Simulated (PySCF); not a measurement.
Al(H)(OH)2(AsH3) (AlAsH6O2), SMILES [AsH3].[OH][AlH][OH] (of its parts, which are bonded in the computed structure), neutral, multiplicity 1.

Geometry optimised at B3LYP-D3(BJ)/def2-SVP. The structure was generated by enumeration; whether it is a known compound was not checked. Other conformers were not sampled.

Method: HF/def2-TZVP (PySCF).

Gas-phase values at a fixed geometry.

### Question
Estimate the frontier levels, gap, dipole moment and polarisability. (Estimate from the structure and the level; the computed values follow.)

### Answer

```
Property                                                                                                        Value
---------------------------------------------------------------------------------------------  ----------------------
highest occupied level                                                                                      -10.82 eV
lowest empty level                                                                                            2.92 eV
orbital gap                                                                                                  13.73 eV
dipole moment                                                                                                  2.96 D
quadrupole, principal values (traceless, Buckingham form, about the centre of nuclear charge)   -8.23, 2.43, 5.79 D·Å
mean static polarisability                                                                       59.1 bohr³ (8.76 Å³)
polarisability, principal values                                                               55.0, 56.0, 66.4 bohr³
```
